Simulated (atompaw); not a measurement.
**Varying the PAW (atompaw) potential for neptunium (Np)**

Base potential:

atompaw 4.2.0.5 input, output lines left out:

```
Np 93
GGA-PBE scalarrelativistic loggrid 2001 logderivrange -2 5 176
7 7 6 5 0 0
7 1 0
6 2 0
5 3 5
0 0 0
c
c
c
c
c
c
v
c
c
c
c
c
v
c
c
c
v
c
v
3
3.00 2.25 2.50 2.50
y
2.15
n
y
3.55
n
y
2.55
n
y
1
n
custom rrkj gramschmidtortho besselshape
bessel
3.00
3.00
3.00
3.00
3.00
3.00
3.00
1.40
```

All-electron outer shells of the reference configuration (PBE, scalar-relativistic, ld1.x):

| shell | level (eV) | outermost node (bohr) | outermost maximum (bohr) |
| --- | --- | --- | --- |
| 6s | -47.19 | 0.76 | 1.32 |
| 6p | -21.87 | 0.87 | 1.60 |
| 7s | -3.83 | 1.73 | 3.55 |
| 6d | -1.46 | 1.05 | 2.50 |
| 5f | -1.40 | 0.43 | 1.03 |
| 7p | -0.99 | 2.22 | 5.17 |

Cutoffs, loose and tight: the cutoffs (Ry, on a coarse ladder) from which the occupation-weighted sum of valence levels, in a spherical-Bessel basis at the reference potential, stays within 10 and 1 mRy of its value at 400 Ry. They see the waves, projectors and local potential, not the compensation charge or the core. A dash means not determined.

A true bound ghost makes a file unfit for plane-wave use even where its test errors are small: the radial tests pick states by their node count and pass the ghost by.

```tsv
change	outcome	cutoff, loose	cutoff, tight	bound ghosts
base	generated	15 Ry	18 Ry	p, s
local potential bessel scheme, radius 2.32 bohr	failed: atompaw: The overlap operator has at least one negative eigenvalue!	–	–	–
core [Xe] 4f14 5d10, valence charge 15; reference 5f4 6s2 6p6 6d1 7s0 7p0; waves now 6s (bound): rc 2.20 bohr; 7s (bound): rc 2.75 bohr; 6p (bound): rc 2.60 bohr; 7p (bound): rc 2.75 bohr; 6d (bound): rc 1.15 bohr; 6d channel at -0.45 Ry: rc 2.75 bohr; 5f (bound): rc 2.75 bohr; 5f channel at -0.3 Ry: rc 1.15 bohr; local potential bessel scheme, radius 2.70 bohr; core correction smooth core density matched at 2.05 bohr; augmentation besselshape compensation charge, radius 2.40 bohr; PAW radius 2.75 bohr; waves and projectors: custom rrkj gramschmidtortho	failed: atompaw: The overlap operator has at least one negative eigenvalue!	–	–	–
wave 7s channel at 2.15 Ry: rc 3.00 bohr becomes 7s channel at 1.43 Ry: rc 3.00 bohr	generated	15 Ry	18 Ry	p, s
core correction smooth core density matched at 1.38 bohr	generated	15 Ry	18 Ry	p, s
wave 7s channel at 2.15 Ry: rc 3.00 bohr becomes 7s channel at 2.15 Ry: rc 2.00 bohr	failed: atompaw: The overlap operator has at least one negative eigenvalue!	–	–	–
local potential vpsmatchnc scheme with l = 4 at 0 Ry, radius 2.50 bohr	generated	15 Ry	18 Ry	p, s
reference 5f4 6d1 7s1.75 7p0.25	generated	15 Ry	18 Ry	p
augmentation besselshape compensation charge, radius 2.25 bohr; PAW radius 3.00 bohr; waves and projectors: custom polynom2 7 10 vanderbiltortho	generated	21 Ry	45 Ry	p
```

(1) What comes out with this change to the base: all radii scaled by about 1.03 (s 3.10, p 3.10, d 3.10, f 3.10 bohr); local potential bessel scheme, radius 2.58 bohr; augmentation besselshape compensation charge, radius 2.32 bohr; PAW radius 3.10 bohr; waves and projectors: custom rrkj gramschmidtortho; core correction smooth core density matched at 2.58 bohr?

Answers

(1) outcome: generated; cutoff, loose: 12 Ry; cutoff, tight: 15 Ry; bound ghosts: p.

Cost: 10 timed runs behind this (3 unconverged or failed) lasted 8.2 to 46 s of wall time each (median 45 s), on one thread (processor not recorded).
